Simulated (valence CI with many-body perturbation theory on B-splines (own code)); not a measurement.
Energy levels of Fm69+

Calculated by valence CI with perturbative core correlation (CI+MBPT): three valence electrons over a frozen Dirac-Fock core [Ar] 3d10, radial functions for each j: 9 s, 9 p, 8 d, 6 f, 3 g, 1 h, with the one-electron correlation potential Σ1 (screened to all orders), the two-electron term Σ2, the three-electron term Σ3, Breit, model QED; selected single and double excitations, second order for the rest, scaled by the run's own slope (own B-spline code, finite nucleus).

No measured spectrum was set against this ion. As an estimate, large intervals hold to a few tenths of a per cent, small ones and those within an open d or f shell to about a per cent.

Levels 1 to 36 of 36, with energies above the lowest level, (4s^2 4p1/2) J=1/2. "Leading %" is the weight of the configuration and term that name the level; weights of strongly mixed levels are sums over their largest components and can fall short, so below about 35 % the name and the second component can differ from the true leading terms, or belong to a minority configuration. In the jj column 3d3/2^4 stands for four electrons in 3d with j = 3/2.

```tsv
No.	Configuration	Term	J	E (× 10³ cm⁻¹)	Leading %	Second component	Leading jj
1	4s2.4p	2P°	1/2	0.00	100		4s^2 4p1/2 (100 %)
2	4s.4p2	4P	1/2	1395.9	49	32 % 4s.4p2 2S	4s 4p1/2^2 (100 %)
3	4s2.4p	2P°	3/2	4039.1	99		4s^2 4p3/2 (99 %)
4	4s.4p2	4P	3/2	5254.5	88	10 % 4s.4p2 2D	4s 4p1/2 4p3/2 (100 %)
5	4s.4p2	2D	5/2	5365.0	64	36 % 4s.4p2 4P	4s 4p1/2 4p3/2 (99 %)
6	4s.4p2	2D	3/2	5506.0	56	37 % 4s.4p2 2P	4s 4p1/2 4p3/2 (95 %)
7	4s.4p2	2P	1/2	5528.2	68	32 % 4s.4p2 4P	4s 4p1/2 4p3/2 (100 %)
8	4s2.4d	2D	3/2	6134.8	95		4s^2 4d3/2 (95 %)
9	4p3	2P°	3/2	6893.0	46	26 % 4p3 2D°	4p1/2^2 4p3/2 (94 %)
10	4s2.4d	2D	5/2	6907.4	99		4s^2 4d5/2 (99 %)
11	4s.4p.4d	4F°	3/2	7243.4	76	18 % 4s.4p.4d 2D°	4s 4p1/2 4d3/2 (98 %)
12	4s.4p.4d	4F°	5/2	7349.5	39	35 % 4s.4p.4d 2F°	4s 4p1/2 4d3/2 (99 %)
13	4s.4p.4d	4D°	1/2	7510.6	54	40 % 4s.4p.4d 2P°	4s 4p1/2 4d3/2 (100 %)
14	4s.4p.4d	2P°	3/2	7543.2	31	29 % 4s.4p.4d 4D°	4s 4p1/2 4d3/2 (96 %)
15	4s.4p.4d	4P°	5/2	8137.7	39	31 % 4s.4p.4d 4D°	4s 4p1/2 4d5/2 (100 %)
16	4s.4p.4d	2F°	7/2	8223.7	39	38 % 4s.4p.4d 4F°	4s 4p1/2 4d5/2 (98 %)
17	4s.4p.4d	2F°	5/2	8296.1	51	23 % 4s.4p.4d 2D°	4s 4p1/2 4d5/2 (99 %)
18	4s.4p.4d	2P°	3/2	8315.2	39	32 % 4s.4p.4d 2D°	4s 4p1/2 4d5/2 (97 %)
19	4p2.4d	2D	3/2	8841.7	43	33 % 4p2.4d 4F	4p1/2^2 4d3/2 (99 %)
20	4s2.4f	2F°	5/2	9026.3	99		4s^2 4f5/2 (99 %)
21	4s2.4f	2F°	7/2	9281.3	98		4s^2 4f7/2 (98 %)
22	4s.4p2	4P	5/2	9352.2	64	36 % 4s.4p2 2D	4s 4p3/2^2 (99 %)
23	4s.4p2	2S	1/2	9561.4	67	20 % 4s.4p2 4P	4s 4p3/2^2 (100 %)
24	4s.4p2	2P	3/2	9598.4	58	32 % 4s.4p2 2D	4s 4p3/2^2 (99 %)
25	4p2.4d	2D	5/2	9718.9	35	18 % 4p2.4d 4D	4p1/2^2 4d5/2 (97 %)
26	4s.4p.4f	4G	5/2	10245	67	12 % 4s.4p.4f 4F	4s 4p1/2 4f5/2 (99 %)
27	4s.4p.4f	4G	7/2	10334	39	28 % 4s.4p.4f 2G	4s 4p1/2 4f5/2 (98 %)
28	4s.4p.4f	2D	5/2	10391	29	24 % 4s.4p.4f 2F	4s 4p1/2 4f5/2 (98 %)
29	4s.4p.4f	4F	3/2	10397	48	40 % 4s.4p.4f 2D	4s 4p1/2 4f5/2 (99 %)
30	4s.4p.4f	4D	7/2	10519	38	27 % 4s.4p.4f 4F	4s 4p1/2 4f7/2 (99 %)
31	4s.4p.4f	2G	9/2	10611	40	33 % 4s.4p.4f 4G	4s 4p1/2 4f7/2 (100 %)
32	4s.4p.4f	2G	7/2	10641	44	27 % 4s.4p.4f 2F	4s 4p1/2 4f7/2 (99 %)
33	4s.4p.4f	2D	5/2	10660	42	30 % 4s.4p.4f 2F	4s 4p1/2 4f7/2 (96 %)
34	4p3	4S°	3/2	10878	54	44 % 4p3 2D°	4p1/2 4p3/2^2 (98 %)
35	4p3	2D°	5/2	10892	92		4p1/2 4p3/2^2 (92 %)
36	4p3	2P°	1/2	10994	94	5 % 4s.4p.4d 2P°	4p1/2 4p3/2^2 (94 %)
```

The ionisation energy to 4s2 1S_0 of the next ion comes out as 5517.2 eV (NIST: 5510 ± 50 eV (theoretical)). All 36 levels together are meant to be complete up to 11035 × 10³ cm⁻¹.

Cost: the run behind this needed 35 s of wall time on one thread of Arm Neoverse V1. The host was shared with other jobs.
